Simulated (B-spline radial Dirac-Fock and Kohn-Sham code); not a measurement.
Scattering functions of Pm⁵¹⁺

System: the Pm⁵¹⁺ ion, configuration [He] 2s2 2p6.

The computed values come from a radial atomic solver: Dirac-Fock densities. f₀ is the Fourier transform of the spherical electron density, S the Waller-Hartree incoherent function, and s = sin θ/λ. The electron scattering factor follows from the Mott-Bethe formula f_e = 0.023934 Å⁻¹·(Z − f₀)/s².

| s (Å⁻¹) | f₀ | S | f_e (Å) |
| --- | --- | --- | --- |
| 0 | 10.000 | 0.000 | – |
| 0.08 | 9.996 | 0.004 | 190.737 |
| 0.09 | 9.995 | 0.005 | 150.709 |
| 0.1 | 9.994 | 0.007 | 122.077 |
| 0.12 | 9.992 | 0.009 | 84.780 |
| 0.14 | 9.989 | 0.013 | 62.291 |
| 0.17 | 9.984 | 0.019 | 42.250 |
| 0.19 | 9.980 | 0.023 | 33.826 |
| 0.23 | 9.970 | 0.034 | 23.088 |
| 0.26 | 9.962 | 0.044 | 18.070 |
| 0.31 | 9.946 | 0.062 | 12.715 |
| 0.36 | 9.928 | 0.084 | 9.432 |
| 0.42 | 9.902 | 0.114 | 6.933 |
| 0.49 | 9.867 | 0.155 | 5.097 |
| 0.58 | 9.814 | 0.216 | 3.642 |
| 0.68 | 9.745 | 0.294 | 2.653 |
| 0.79 | 9.658 | 0.394 | 1.969 |
| 0.93 | 9.530 | 0.540 | 1.424 |
| 1.08 | 9.374 | 0.717 | 1.059 |
| 1.26 | 9.161 | 0.957 | 0.782 |
| 1.48 | 8.867 | 1.283 | 0.570 |
| 1.73 | 8.497 | 1.689 | 0.420 |
| 2.02 | 8.028 | 2.193 | 0.311 |

f₀ starts at the number of electrons, 10. The sum of ⟨r²⟩ over the electrons is 0.07613 bohr². For an ion f_e diverges as s goes to zero, because of the net charge.
